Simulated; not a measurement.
Values are calculated unless marked as measured or tabulated.
All-electron atom: the cerium ion Ce3+ in [Xe] 4f1. Code: a radial shooting solver on a logarithmic mesh with Libxc functionals. Model: scalar-relativistic Kohn-Sham, exchange-only B88, spin-polarised, spherical densities, finite nucleus; open shells are filled with parallel spins first (spin-orbit coupling, left out, can overturn this in heavy ions); Fermi nuclear charge, rms radius 4.8771 fm.

Local quantities along the radius. ELF = 1/(1 + alpha^2) is the electron localisation function; alpha = (tau - tau_W)/tau_unif compares the Pauli kinetic energy density with that of the uniform gas (summed over spins); s = |grad rho|/(2 (3 pi^2)^(1/3) rho^(4/3)) is the reduced gradient; r v_xc is r times the local exchange-correlation potential of spin up (hartree bohr). tau is taken from the large components.

r (bohr)    ELF    alpha       s   r v_xc
0.001312  0.999  0.02417  0.7146  -0.1227
0.001736  0.999  0.02514  0.6404  -0.1411
0.002297  0.999  0.02700  0.5880  -0.1655
0.003015  0.999  0.03006  0.5546  -0.1954
0.003989  0.999  0.03520  0.5360  -0.2333
0.005278  0.998  0.04376  0.5322  -0.2783
0.006984  0.997  0.05865  0.5434  -0.3295
0.009167  0.993  0.08527  0.5698  -0.3829
0.01213   0.981   0.1403  0.6142  -0.4373
0.01605   0.935   0.2626  0.6730  -0.4845
0.02123   0.770   0.5464  0.7222  -0.5187
0.0281    0.458    1.088  0.6809  -0.5410
0.03688   0.323    1.448  0.4789  -0.5718
0.04879   0.474    1.053  0.2946  -0.6741
0.06456   0.707   0.6443  0.3144  -0.8118
0.08542   0.722   0.6201  0.4390  -0.8888
0.1121    0.470    1.063  0.5008  -0.8900
0.1484    0.347    1.372  0.2981  -0.9186
0.1963    0.636   0.7571  0.2376   -1.116
0.2597    0.751   0.5755  0.4507   -1.184
0.3409    0.395    1.238  0.6767   -1.039
0.4511    0.267    1.658  0.2507  -0.9746
0.5968    0.732   0.6050  0.2756   -1.248
0.7897    0.654   0.7270  0.5805   -1.193
1.036     0.296    1.542  0.6869   -1.007
1.371     0.489    1.023  0.4858  -0.9912
1.815     0.787   0.5205  0.7685  -0.9481
2.401     0.655   0.7264   1.555  -0.7127
3.151     0.190    2.066   3.601  -0.4577
4.17      0.007    12.29   11.09  -0.2803
5.517     0.000    190.0   48.48  -0.1663

On this mesh the ELF has minima near r = 0.037, 0.13, 0.39, 1.0 bohr, which separate the shells, and maxima near 0.074 (0.75), 0.26 (0.75), 0.68 (0.75), 1.8 (0.79).

The calculation behind this needed 0.21 s (wall time) on one thread of Arm Neoverse V2. The host was shared with other jobs, which can slow a run.
